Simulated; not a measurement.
Reactions of `NCSP`.

Gas-phase electronic energies from the program, PBE0-D4/def2-TZVP geometries. CCSD(T)/CBS adds triple-zeta CCSD(T) − MP2 to the extrapolated MP2 energy (def2 sets, frozen cores). For Ga outer-core shells are correlated without core-valence functions, which leaves a few kJ/mol of doubt a bond. Scalar relativity is left out up to krypton. One conformer a species, not always the lowest.

Order these by ΔE at CCSD(T)/CBS, lowest first. (An estimate is asked.)
A. `NCSP` + `[PH2][GaH2]` → `P[PH][GaH2]` + `NCS`
B. `NCSP` + `N=C(F)F` → `FC(F)=NP` + `NCS`
C. `NCSP` + `O=C=[N][AlH2]` → `O=C=NP` + `NC[S][AlH2]`
D. `NCSP` + `O[SiH2]O` → `O[SiH2]OP` + `NCS`

A (+0.21 eV), D (+0.44 eV), B (+0.55 eV), C (+0.74 eV).

Largest T1 diagnostic: 0.017, for `O=C=NP`.

Wall-clock times of runs on species here: PBE0-D4/def2-TZVP vibrational analysis (11 runs), 27 s to 3.3 min each. They ran on 2 to 4 threads of various AMD EPYC, Arm Neoverse and Intel Xeon processors. Shared hosts; development build.
